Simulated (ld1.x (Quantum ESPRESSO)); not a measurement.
Building the ultrasoft potential for Nd (Z = 60) (LDA (PZ), scalar-relativistic).

Input for ld1.x (Quantum ESPRESSO) 7.5:

```
&input
   title='Nd', zed=60., rel=1, dft='PZ', iswitch=3,
   config='[Xe] 4f3.5 5d0.5 6s2 6p0',
   nld=4, rlderiv=3.90, eminld=-4.0, emaxld=5.0, deld=0.02
 /
 &inputp
   pseudotype=3, tm=.true., lloc=-2, rcloc=2.50,
   nlcc=.true., new_core_ps=.true.,
   which_augfun='PSQ', rmatch_augfun=1.30,
   file_pseudopw='Nd.UPF', file_wfcaegen='ae.wfc', file_wfcncgen='nc.wfc', file_beta='beta', file_chi='chi', file_wfcusgen='us.wfc'
 /
8
6S  1  0   2.00   0.00  2.60  3.60  0.0
6S  1  0   0.00   0.30  2.60  3.60  0.0
5P  2  1   6.00   0.00  2.55  3.45  0.0
6P  3  1   0.00   0.00  2.55  3.45  0.0
5D  3  2   0.50   0.00  2.55  2.75  0.0
5D  3  2   0.00   0.85  2.55  2.75  0.0
4F  4  3   3.50   0.00  1.20  1.60  0.0
4F  4  3   0.00   1.95  1.20  1.60  0.0
 &test
   configts(1)='4f3.5 5p6 5d0.5 6s2 6p0'
 /
```

Command:

```bash
ld1.x < Nd.in > Nd.out
```

Resulting log (shortened: banner, matrices, multipoles, cross overlaps and the repeated all-electron block are left out):

```
[... start of the log left out ...]
      Wfc-us  4F rcutus= 1.617  Estimated cut-off energy=   104.59 Ry

      Problem with multipole  8  3:  8  3 l3=  6      0.0000112

     Q pseudized with Bessel functions
     Expected ecutrho=     373.0016 due to l1=  3   l2=  3

       Warning: n=1, l=0 expected 0 nodes, found 1
       Setting wfc to zero for this iteration
       (This warning will only be printed once per wavefunction)

       Zero norm: self consistency problem; state:  4 (l=  0, j=0.0)

     ------------------- End of pseudopotential generation -------------------

     Computing logarithmic derivative in   3.90370

       Warning: n=4, l=3 expected 0 nodes, found 1
       Setting wfc to zero for this iteration
       (This warning will only be printed once per wavefunction)

       Zero norm: self consistency problem; state:  1 (l=  3, j=0.0)

       Warning: n=2, l=1 expected 0 nodes, found 1
       Setting wfc to zero for this iteration
       (This warning will only be printed once per wavefunction)

       Zero norm: self consistency problem; state:  2 (l=  1, j=0.0)
       Zero norm: self consistency problem; state:  4 (l=  0, j=0.0)

 %%%%%%%%%%%%%%%%%%%%%%%%%%%%%%%%%%%%%%%%%%%%%%%%%%%%%%%%%%%%%%%%%%%%%%%%%%%%%%
     Error in routine chargeps (1):
     negative rho
 %%%%%%%%%%%%%%%%%%%%%%%%%%%%%%%%%%%%%%%%%%%%%%%%%%%%%%%%%%%%%%%%%%%%%%%%%%%%%%

     stopping ...
```

The run stopped because the pseudo-density turned negative during the self-consistent test, most likely because a state had been found with a wrong node count and its wave set to zero before.

The run took about 0.65 s on one core of a shared server CPU.
